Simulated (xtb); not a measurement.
C$_{3}$H$_{10}$NSi, charge -1, singlet, from a rough starting geometry (a state made from the parent by changing its charge); xtb 6.7.1 with GFN2-xTB.

The xtb input:
```
$ xtb mol.xyz --gfn 2 --chrg -1 --opt vtight --json

# file mol.xyz
15

C     -0.08382175     1.41995838    -1.02582523
Si    -0.35818826     0.02715324     0.39453636
C     -0.76958812    -1.51479912    -0.63657813
C      1.40704931    -0.15440736     1.04942036
N     -1.69408240     0.26680564     1.43308890
H     -0.28444723     1.06143016    -2.06113559
H      0.90473079     1.83873945    -1.03735507
H     -0.72193398     2.23539193    -0.85496807
H     -0.85094538    -2.31985991    -0.01179237
H      0.07396924    -1.69020712    -1.33553332
H     -1.55892583    -1.42571188    -1.23482445
H      2.04081308    -0.84692297     0.38031831
H      1.88212196     0.76760527     1.14305637
H      1.36035579    -0.62864744     2.00368182
H     -1.57043421     1.12506897     2.07637496
```

Question: Write the output that xtb gives for this input, abridged.

Answer: 
```
   ID    Z sym.   atoms
    1    6 C      1, 3, 4
    2   14 Si     2
    3    7 N      5
    4    1 H      6-15

           -------------------------------------------------
          |                Calculation Setup                |
           -------------------------------------------------

           -------------------------------------------------
          |                 G F N 2 - x T B                 |
           -------------------------------------------------

          ...................................................
          :                      SETUP                      :
          :.................................................:
          :  # basis functions                  36          :
          :  # atomic orbitals                  35          :
          :  # shells                           21          :
          :  # electrons                        32          :
          :  max. iterations                   250          :
          :  Hamiltonian                  GFN2-xTB          :
          :  restarted?                      false          :
          :  GBSA solvation                  false          :
          :  PC potential                    false          :
          :  electronic temp.          300.0000000     K    :
          :  accuracy                    1.0000000          :
          :  -> integral cutoff          0.2500000E+02      :
          :  -> integral neglect         0.1000000E-07      :
          :  -> SCF convergence          0.1000000E-05 Eh   :
          :  -> wf. convergence          0.1000000E-03 e    :
          :  Broyden damping             0.4000000          :
          :  net charge                         -1          :
          :  unpaired electrons                  0          :
          ...................................................

 iter      E             dE          RMSdq      gap      omega  full diag
   1    -16.4923371 -0.164923E+02  0.512E+00    6.11       0.0  T
   2    -16.5379509 -0.456138E-01  0.565E+00    4.50       1.0  T
   3    -16.5522296 -0.142787E-01  0.489E+00    4.79       1.0  T
   4    -16.5087922  0.434373E-01  0.252E+00    4.66       1.0  T
   5    -16.5592079 -0.504157E-01  0.669E-01    5.40       1.0  T
   6    -16.5597014 -0.493516E-03  0.179E-01    5.55       1.0  T
   7    -16.5597895 -0.880170E-04  0.531E-02    5.59       1.0  T
   8    -16.5597883  0.115856E-05  0.284E-02    5.60       1.0  T
   9    -16.5597917 -0.334662E-05  0.101E-02    5.59       2.6  T
  10    -16.5597922 -0.554228E-06  0.560E-03    5.59       4.6  T
  11    -16.5597925 -0.301403E-06  0.156E-03    5.59      16.5  T
  12    -16.5597925  0.964440E-08  0.162E-03    5.59      15.9  T
  13    -16.5597925 -0.173621E-07  0.300E-04    5.59      86.2  T
  14    -16.5597925 -0.158451E-10  0.126E-04    5.59     205.3  T

   *** convergence criteria satisfied after 14 iterations ***

         :::::::::::::::::::::::::::::::::::::::::::::::::::::
         ::                     SUMMARY                     ::
         :::::::::::::::::::::::::::::::::::::::::::::::::::::
         :: total energy             -16.312404743120 Eh    ::
         :: gradient norm              0.168987412421 Eh/a0 ::
         :: HOMO-LUMO gap              5.590782874810 eV    ::
         ::.................................................::
         :: SCC energy               -16.559755513531 Eh    ::
         :: -> isotropic ES            0.143451131668 Eh    ::
         :: -> anisotropic ES          0.023355010659 Eh    ::
         :: -> anisotropic XC         -0.003321087753 Eh    ::
         :: -> dispersion             -0.010339727136 Eh    ::
         :: repulsion energy           0.247350770410 Eh    ::
         :: add. restraining           0.000000000000 Eh    ::
         :: total charge              -1.000000000000 e     ::
         :::::::::::::::::::::::::::::::::::::::::::::::::::::

      -----------------------------------------------------------
     |                   =====================                   |
     |                        A N C O P T                        |
     |                   =====================                   |
     |               Approximate Normal Coordinate               |
     |                Rational Function Optimizer                |
      -----------------------------------------------------------
      -----------------------------------------------------------
     |                   =====================                   |
     |                        A N C O P T                        |
     |                   =====================                   |
     |               Approximate Normal Coordinate               |
     |                Rational Function Optimizer                |
      -----------------------------------------------------------

          ...................................................
          :                      SETUP                      :
          :.................................................:
          :   optimization level         verytight          :
          :   max. optcycles                   300          :
          :   ANC micro-cycles                  20          :
          :   degrees of freedom                39          :
          :.................................................:
          :   RF solver                   davidson          :
          :   write xtbopt.log                true          :
          :   linear?                        false          :
          :   energy convergence         0.1000000E-06 Eh   :
          :   grad. convergence          0.2000000E-03 Eh/α :
          :   maxmium RF displ.          1.0000000          :
          :   Hlow (freq-cutoff)         0.1000000E-01      :
          :   Hmax (freq-cutoff)         5.0000000          :
          :   S6 in model hess.         20.0000000          :
          ...................................................

[...]
 * total energy  :   -16.3365395 Eh     change       -0.5786480E-05 Eh
 * total energy  :   -16.3365406 Eh     change       -0.1189348E-05 Eh
 * total energy  :   -16.3365404 Eh     change        0.2626213E-06 Eh
 * total energy  :   -16.3365409 Eh     change       -0.4865963E-06 Eh
 * total energy  :   -16.3365411 Eh     change       -0.2725737E-06 Eh
 * total energy  :   -16.3365413 Eh     change       -0.1573793E-06 Eh
 * total energy  :   -16.3365415 Eh     change       -0.2039884E-06 Eh
 * total energy  :   -16.3365418 Eh     change       -0.3089857E-06 Eh
 * total energy  :   -16.3365421 Eh     change       -0.3393737E-06 Eh
 * total energy  :   -16.3365424 Eh     change       -0.2519768E-06 Eh
 * total energy  :   -16.3365425 Eh     change       -0.1472097E-06 Eh
 * total energy  :   -16.3365426 Eh     change       -0.8248415E-07 Eh
   *** GEOMETRY OPTIMIZATION CONVERGED AFTER 64 ITERATIONS ***
         :: total energy             -16.336542628360 Eh    ::
[...]
         :: total charge              -1.000000000000 e     ::
         :::::::::::::::::::::::::::::::::::::::::::::::::::::

           -------------------------------------------------
          |                Property Printout                |
           -------------------------------------------------

    * Orbital Energies and Occupations

         #    Occupation            Energy/Eh            Energy/eV
      -------------------------------------------------------------
         1        2.0000           -0.4955954             -13.4858
       ...           ...                  ...                  ...
         4        2.0000           -0.3673177              -9.9952
         5        2.0000           -0.3102789              -8.4431
         6        2.0000           -0.2913186              -7.9272
         7        2.0000           -0.2892675              -7.8714
         8        2.0000           -0.2865845              -7.7984
         9        2.0000           -0.2811134              -7.6495
        10        2.0000           -0.2802454              -7.6259
        11        2.0000           -0.2781793              -7.5696
        12        2.0000           -0.2265085              -6.1636
        13        2.0000           -0.1915992              -5.2137
        14        2.0000           -0.1858271              -5.0566
        15        2.0000           -0.1472515              -4.0069
        16        2.0000           -0.1238700              -3.3707 (HOMO)
        17                          0.1032813               2.8104 (LUMO)
        18                          0.1153693               3.1394
        19                          0.1370476               3.7293
        20                          0.2390004               6.5035
        21                          0.2400641               6.5325
        22                          0.2715608               7.3895
        23                          0.3650636               9.9339
        24                          0.3702921              10.0762
        25                          0.3814723              10.3804
        26                          0.3859958              10.5035
        27                          0.3904639              10.6251
       ...                                ...                  ...
        35                          0.9912025              26.9720
      -------------------------------------------------------------
                  HL-Gap            0.2271513 Eh            6.1811 eV
             Fermi-level           -0.0102944 Eh           -0.2801 eV

     #   Z          covCN         q      C6AA      α(0)
     1   6 C        3.640    -0.176    24.361     7.098
     2  14 Si       3.428     0.390   107.423    20.278
     3   6 C        3.647    -0.170    24.191     7.068
     4   6 C        3.640    -0.176    24.360     7.098
     5   7 N        1.682    -0.546    35.666     8.823
     6   1 H        0.925    -0.045     3.963     3.113
     7   1 H        0.925    -0.034     3.722     3.017
     8   1 H        0.924    -0.051     4.107     3.169
     9   1 H        0.925    -0.045     3.960     3.112
    10   1 H        0.925    -0.045     3.969     3.115
    11   1 H        0.925    -0.044     3.950     3.108
    12   1 H        0.925    -0.034     3.722     3.017
    13   1 H        0.924    -0.051     4.106     3.169
    14   1 H        0.925    -0.045     3.964     3.114
    15   1 H        0.862     0.071     2.092     2.266

 Mol. C6AA /au·bohr⁶  :       2509.622305
 Mol. C8AA /au·bohr⁸  :      67600.101820
 Mol. α(0) /au        :         80.564154

Wiberg/Mayer (AO) data.
largest (>0.10) Wiberg bond orders for each atom

 ---------------------------------------------------------------------------
     #   Z sym  total        # sym  WBO       # sym  WBO       # sym  WBO
 ---------------------------------------------------------------------------
     1   6 C    3.919 --     8 H    1.007     6 H    1.007     7 H    0.999
                             2 Si   0.780
     2  14 Si   4.102 --     5 N    1.822     3 C    0.787     4 C    0.780
                             1 C    0.780
     3   6 C    3.930 --    11 H    1.012     9 H    1.012    10 H    1.006
                             2 Si   0.787
     4   6 C    3.920 --    13 H    1.007    14 H    1.007    12 H    0.999
                             2 Si   0.780
     5   7 N    2.927 --     2 Si   1.822    15 H    0.962
     6   1 H    0.998 --     1 C    1.007
     7   1 H    0.999 --     1 C    0.999
     8   1 H    0.997 --     1 C    1.007
     9   1 H    0.998 --     3 C    1.012
    10   1 H    0.998 --     3 C    1.006
    11   1 H    0.998 --     3 C    1.012
    12   1 H    0.999 --     4 C    0.999
    13   1 H    0.997 --     4 C    1.007
    14   1 H    0.998 --     4 C    1.007
    15   1 H    0.995 --     5 N    0.962
 ---------------------------------------------------------------------------

Topologies differ in total number of bonds
Writing topology from bond orders to xtbtopo.mol

molecular dipole:
                 x           y           z       tot (Debye)
 q only:        0.788       0.054      -0.497
   full:        1.765       0.046      -1.164       5.375
molecular quadrupole (traceless):
                xx          xy          yy          xz          yz          zz
 q only:       -1.985      -0.898       1.315       1.412       0.812       0.670
  q+dip:       -4.120      -1.096       3.221       3.679       1.290       0.899
   full:       -5.646      -0.710       4.921       5.632       1.564       0.725

optimized geometry written to: xtbopt.xyz

           -------------------------------------------------
          | TOTAL ENERGY              -16.336542628360 Eh   |
          | GRADIENT NORM               0.000042765988 Eh/α |
          | HOMO-LUMO GAP               6.181101020931 eV   |
           -------------------------------------------------

normal termination of xtb
```
